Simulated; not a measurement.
Rn17+, 69 electrons, occupied as [Xe] 4f14 5d1.

All-electron calculation, Dirac Kohn-Sham, BLYP, spin-unpolarised, spherical densities, finite nucleus; open shells fill j = l - 1/2 first; Fermi nuclear charge, rms radius 5.6915 fm. Program: a radial shooting solver on a logarithmic mesh with Libxc functionals.

Energy parts (eV):
total: -639930.85
kinetic: 758563.13
electron-nucleus: -1605870.84
Hartree: 218591.64
exchange-correlation: -11214.78

Orbitals (lengths in bohr, moments of r in powers of bohr; r(90%) holds 90 % of the orbital's charge):
orbital  occ.  eigenvalue (eV)  r(90%)
1s1/2       2        -98724.68  0.0277
2s1/2       2        -18256.21  0.0984
2p1/2       2        -17589.53  0.0857
2p3/2       4        -14837.98  0.0982
3s1/2       2        -4741.803   0.240
3p1/2       2        -4437.205   0.231
3p3/2       4        -3814.231   0.255
3d3/2       4        -3316.406   0.229
3d5/2       6        -3185.828   0.236
4s1/2       2        -1392.661   0.510
4p1/2       2        -1257.800   0.515
4p3/2       4        -1100.205   0.564
4d3/2       4        -880.9333   0.579
4d5/2       6        -851.3940   0.594
4f5/2       6        -564.6962   0.620
4f7/2       8        -557.4353   0.628
5s1/2       2        -526.5589    1.03
5p1/2       2        -474.6570    1.08
5p3/2       4        -435.5549    1.16
5d3/2       1        -355.3196    1.28
5d5/2       0        -348.6033    1.30

The highest occupied level is 5d3/2 at -355.32 eV. The density falls to 0.001 e/bohr^3 at r = 1.88 bohr. For comparison, the ionisation energy in NIST's Atomic Spectra Database is 367 eV (theoretical). In exact Kohn-Sham theory the highest level is minus the ionisation energy, but local and semilocal functionals leave it too shallow, through self-interaction and a potential that decays too fast; potentials with the right tail come closer.

Beside tabulated values, note that spin-unpolarised runs miss the spin-polarisation part of the exchange energy of open shells.

Cost: the run behind this needed 0.14 s of wall time on one thread (processor not recorded).
